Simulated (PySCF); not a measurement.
Choosing a molecule for a target property.

Each SMILES stands for a single optimised conformer of the isolated species, non-relativistic unless stated. Electronic properties by PySCF.

The conformers computed, where there is a choice (atom-mapped SMILES and torsion angles):
- `[CH2:1]/[CH:2]=[C:3](/[CH3:4])[CH2:5][CH2:6][CH3:7]`: C2–C3–C5–C6 -83°, C3–C5–C6–C7 179°
- `[H]/[N:7]=[C:5](/[CH+:4][C:2]([CH3:1])[CH3:3])[CH3:6]`: C1–C2–C4–C5 5°, C2–C4–C5–C6 -175°
- `[H]/[C:1]=[N:2]/[CH:3]=[C:4]1[CH2:5][CH2:6]1`: C1–N2–C3–C4 88°

Question: Wanted: smallest rotational constant below 1.3 GHz (GFN2-xTB) and isotropic g value above 2.003 (unrestricted B3LYP/pcH-1, mean-field spin–orbit), at GFN2-xTB geometries. Which candidate meets both?
A. `[H]/[C]=N/C=C1CC1` [radical]
B. `[CH2]/C=C(/C)CCC` [radical]
C. `[H]/N=C(\C)[CH+][C](C)C` [radical]
D. `C[C+]=[C][Si@H]1C[C@@H](F)C1` [radical]

Answer: D. Computed values:
```
                               species  smallest rotational constant  isotropic g value
C[C+]=[C][Si@H]1C[C@@H](F)C1 [radical]                     0.748 GHz            2.00578
            [CH2]/C=C(/C)CCC [radical]                     1.238 GHz            2.00263
     [H]/N=C(\C)[CH+][C](C)C [radical]                     1.336 GHz            2.00337
           [H]/[C]=N/C=C1CC1 [radical]                     1.835 GHz            2.00143
```

Timing: 4 timed runs behind this (inputs of 12 to 20 atoms) needed 36 s to 2 min of wall time each, on one thread of Arm Neoverse V1 or Arm Neoverse V2. The hosts were shared with other jobs, which can slow a run.
